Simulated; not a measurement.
`[CH3][Al]([CH3])[SeH]` + `BNC` → `B[NH][Al]([CH3])[CH3]` + `C[SeH]`  (redistribution)

Calculated with an electronic-structure code (gas phase, PBE0-D4/def2-TZVP geometries, no zero-point term in ΔE). CCSD(T)/CBS adds triple-zeta CCSD(T) − MP2 to the extrapolated MP2 energy (def2 sets, frozen cores). Functionals use def2-TZVPP. B3LYP here is the variant with VWN-RPA as its local correlation; programs differ in this. For Se outer-core shells are correlated without core-valence functions, which leaves a few kJ/mol of doubt a bond. Scalar relativity is left out up to krypton. Each species was taken in one conformer, which may not be the lowest.

| level | ΔE (kJ/mol) | difference from CCSD(T)/CBS |
| --- | --- | --- |
| PBE-D4 | 32.3 | 7.1 |
| r2SCAN-D4 | 27.3 | 2.1 |
| PBE0-D4 | 32.8 | 7.6 |
| B3LYP-D4 | 23.9 | -1.3 |
| ωB97X-V | 24.7 | -0.5 |
| ωB97M-V | 23.1 | -2.1 |
| B2PLYP | 22.8 | -2.4 |
| PBE | 33.0 | 7.8 |
| r2SCAN | 27.6 | 2.4 |
| PBE0 | 33.3 | 8.1 |
| B3LYP | 25.0 | -0.2 |
| MP2/def2-TZVPP | 20.6 | -4.6 |
| CCSD/def2-TZVPP | 21.8 | -3.4 |
| HF/def2-QZVPP | 24.0 | -1.2 |
| MP2/def2-QZVPP | 21.9 | -3.3 |
| CCSD/CBS(def2) | 25.1 | -0.1 |
| CCSD(T)/CBS | 25.2 | 0 |

Largest T1 diagnostic among the species: 0.012.

In def2-TZVPP, CCSD(T) changes the Hartree–Fock value by −3.5 kJ/mol (the triples alone add +0.1 kJ/mol) and MP2 changes it by −4.9 kJ/mol.

CCSD(T)/CBS has its own doubt, a few kJ/mol and more with outer-core shells, so smaller differences from it don't rank the levels.

Wall-clock times of runs on species here (6 to 14 atoms): PBE-D4/def2-TZVPP single point (4 runs), 0.9 to 3 s each; r2SCAN-D4/def2-TZVPP single point (4 runs), 1.5 to 6 s each; MP2/def2-QZVPP single point (4 runs), 4.6 to 32 s each; CCSD(T)/def2-TZVPP single point (4 runs), 10 s to 4 min each. They ran on 2 to 4 threads of Arm Neoverse V2 (where recorded). Some hosts were shared, and the program was a development build.
